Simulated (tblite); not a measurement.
C4H8FSi3 (doublet state).
SMILES with atom numbers: `[F:1][C@:2]1([C:3]#[C:4][SiH3:5])[CH2:6][SiH2:7][SiH:8]1` (hydrogens: H9, H10, H11 on Si5; H12, H13 on C6; H14, H15 on Si7; H16 on Si8)

Structure optimised with GFN2-xTB, isolated species. This method treats the open shell by occupation alone, without spin polarisation.

(1) Give the optimised bond lengths and angles.

## Answers

(1) 
```
                    bond  length (Å)   order
                   F1–C2       1.401  single
                   C2–C3       1.432  single
                   C3≡C4       1.209  triple
                  C4–Si5       1.841  single
                   C2–C6       1.537  single
                  C6–Si7       1.929  single
                 Si7–Si8       2.313  single
                  C2–Si8       1.985  single
Si5–H9, Si5–H10, Si5–H11       1.466  single
                  C6–H12       1.089  single
                  C6–H13       1.089  single
                 Si7–H14       1.474  single
                 Si7–H15       1.471  single
                 Si8–H16       1.478  single
```

Bonds in one row agree within 0.01 Å and their mean is given. Orders are formal, as drawn. A selection of angles:
```
      angle  degrees
   F1–C2–C3    110.0
   F1–C2–C6    111.0
  F1–C2–Si8    114.3
   C3–C2–C6    113.1
  C3–C2–Si8    109.5
  C6–C2–Si8     98.6
   C2–C3–C4    177.0
  C3–C4–Si5    178.9
  C4–Si5–H9    108.5
 C4–Si5–H11    107.5
 H9–Si5–H10    110.6
 H9–Si5–H11    110.2
  C2–C6–Si7    103.5
  C2–C6–H12    108.7
  C2–C6–H13    111.6
 Si7–C6–H12    111.6
 Si7–C6–H13    114.2
 H12–C6–H13    107.2
 C6–Si7–Si8     78.0
 C6–Si7–H14    109.9
 C6–Si7–H15    113.1
Si8–Si7–H14    133.1
Si8–Si7–H15    113.9
H14–Si7–H15    105.2
Si7–Si8–H16    132.2
 C2–Si8–Si7     78.5
 C2–Si8–H16    108.9
```

Dihedral angles: F1–C2–C6–Si7 -131° (anticlinal); C2–C6–Si7–Si8 10° (synperiplanar); C6–Si7–Si8–C2 -7° (synperiplanar); F1–C2–Si8–Si7 127° (anticlinal).

The C–C distances run from 1.209 Å (C3≡C4, drawn triple) to 1.537 Å (C2–C6, drawn single), a spread of 0.328 Å. Si8 (silicon bonded to C, Si and H) is pyramidal (angles 132.2°, 108.9° and 78.5°, sum 319.7°, 0.63 Å off the plane of its three neighbours). The 4-membered ring C2–C6–Si7–Si8 has internal angles of 78.0° to 103.5° (sum 359°, against 360° for a flat polygon); it is puckered, 0.07 Å rms from its mean plane, widest ring torsion 11°. Si5 (silicon bonded to C and 3 H) is tetrahedral (angles from 107.5° to 110.6°). The C–Si distances run from 1.841 Å (C4–Si5, drawn single) to 1.985 Å (C2–Si8, drawn single), a spread of 0.144 Å. Si7 (silicon bonded to C, Si and 2 H) has angles from 78.0° to 133.1°.

Point group: C1 (no symmetry element, even within 0.4 Å). Its GFN2-xTB frequencies are all real (lowest 26 cm⁻¹). 3 starts were optimised and ended at 0.00, 0.01 and 0.29 kcal/mol (GFN2-xTB); the lowest of these is shown.

One conformer stands for the species.

The numbers are calculated, not measured.

Wall time of the runs with 16 atoms in the input: GFN2-xTB harmonic vibrations run, 0.76 s; GFN2-xTB geometry optimisation, 1.6 s. They ran on one thread of Arm Neoverse V1. This isn't a like-for-like benchmark. The hosts were shared with other jobs, which can slow a run.
